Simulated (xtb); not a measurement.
Intended: F3Ga, triplet, geometry from GFN2-xTB (such geometries of metal compounds can be far from the true shape) (a higher spin typed on purpose: for a closed-shell molecule this is an excited state), GFN2-xTB (xtb 6.7.1).

The xtb input:
```
$ xtb mol.xyz --gfn 2 --uhf 2 --json

# file mol.xyz
4

Ga    -0.22935533    -0.05016553     0.16489429
F     -1.72400498    -1.24032791    -0.08600818
F      0.69331432     1.52712243    -0.77539039
F      1.82069235    -0.11400212     0.29342934

# file .CHRG
1
```

The log (banner, timings and long lists left out):

```
   ID    Z sym.   atoms
    1   31 Ga     1
    2    9 F      2-4

           -------------------------------------------------
          |                Calculation Setup                |
           -------------------------------------------------

           -------------------------------------------------
          |                 G F N 2 - x T B                 |
           -------------------------------------------------

          ...................................................
          :                      SETUP                      :
          :.................................................:
          :  # basis functions                  22          :
          :  # atomic orbitals                  21          :
          :  # shells                            9          :
          :  # electrons                        23          :
          :  max. iterations                   250          :
          :  Hamiltonian                  GFN2-xTB          :
          :  restarted?                      false          :
          :  GBSA solvation                  false          :
          :  PC potential                    false          :
          :  electronic temp.          300.0000000     K    :
          :  accuracy                    1.0000000          :
          :  -> integral cutoff          0.2500000E+02      :
          :  -> integral neglect         0.1000000E-07      :
          :  -> SCF convergence          0.1000000E-05 Eh   :
          :  -> wf. convergence          0.1000000E-03 e    :
          :  Broyden damping             0.4000000          :
          :  net charge                          1          :
          :  unpaired electrons                  2          :
          ...................................................

 iter      E             dE          RMSdq      gap      omega  full diag
   1    -14.8141362 -0.148141E+02  0.236E+01    1.31       0.0  T
   2    -14.2207851  0.593351E+00  0.154E+01    1.54       1.0  T
   3    -13.9149600  0.305825E+00  0.167E+01    0.09       1.0  T
   4    -14.4878744 -0.572914E+00  0.979E+00    0.61       1.0  T
   5    -14.5528085 -0.649341E-01  0.713E+00    0.67       1.0  T
   6    -14.7319970 -0.179188E+00  0.492E+00    1.22       1.0  T
   7    -14.7307457  0.125121E-02  0.448E+00    1.17       1.0  T
   8    -14.7957633 -0.650175E-01  0.224E+00    1.36       1.0  T
   9    -14.8008277 -0.506444E-02  0.222E+00    1.39       1.0  T
[...]
         :: total energy             -14.831255551924 Eh    ::
[...]
        19                          0.1589999               4.3266
        20                          0.1980817               5.3901
        21                          0.3103264               8.4444
      -------------------------------------------------------------
                  HL-Gap            0.0632875 Eh            1.7221 eV
             Fermi-level           -0.7929114 Eh          -21.5762 eV

     #   Z          covCN         q      C6AA      α(0)
     1  31 Ga       1.936     0.703   201.565    31.848
     2   9 F        0.675     0.089     8.658     3.474
     3   9 F        0.630     0.104     8.552     3.451
     4   9 F        0.630     0.104     8.552     3.451

 Mol. C6AA /au·bohr⁶  :        492.086657
 Mol. C8AA /au·bohr⁸  :      33334.397862
 Mol. α(0) /au        :         42.222744

Wiberg/Mayer (AO) data.
largest (>0.10) Wiberg bond orders for each atom

 ---------------------------------------------------------------------------
     #   Z sym  total        # sym  WBO       # sym  WBO       # sym  WBO
 ---------------------------------------------------------------------------
     1  31 Ga   2.688 --     2 F    1.155     4 F    0.766     3 F    0.766
     2   9 F    1.527 --     1 Ga   1.155     4 F    0.186     3 F    0.186
     3   9 F    1.463 --     1 Ga   0.766     4 F    0.510     2 F    0.186
     4   9 F    1.463 --     1 Ga   0.766     3 F    0.510     2 F    0.186
 ---------------------------------------------------------------------------

Topologies differ in total number of bonds
Writing topology from bond orders to xtbtopo.mol

molecular dipole:
                 x           y           z       tot (Debye)
 q only:       -0.100       0.003       0.110
   full:       -0.402       0.048       0.497       1.630
molecular quadrupole (traceless):
                xx          xy          yy          xz          yz          zz
 q only:        1.638       1.534      -0.040      -0.074      -0.659      -1.598
  q+dip:        1.398       1.121      -0.283      -0.449      -0.604      -1.114
   full:       -1.250      -1.744      -0.102      -0.221       0.026       1.351

           -------------------------------------------------
          | TOTAL ENERGY              -14.831255551924 Eh   |
          | GRADIENT NORM               0.032102970800 Eh/α |
          | HOMO-LUMO GAP               1.722141375178 eV   |
           -------------------------------------------------

normal termination of xtb
```

Question: Diagnose this run.

Answer: A .CHRG file left from another job sets the charge, as no --chrg was typed. The log shows net charge 1 and 23 electrons, an odd count that cannot have 2 unpaired: xtb fills the orbitals as the doublet cation, not the neutral triplet. The run ends without an error, but with the wrong result: -14.83126 Eh against -15.42769 Eh for the correct input (374.3 kcal/mol). Signs: gap 1.72 eV in place of 7.08 eV; gradient norm 0.032 Eh/bohr in place of 0.000 Eh/bohr. Mend: delete the file or type --chrg.
```diff
-$ xtb mol.xyz --gfn 2 --uhf 2 --json
+$ xtb mol.xyz --gfn 2 --chrg 0 --uhf 2 --json
-# file .CHRG
-1
-
```
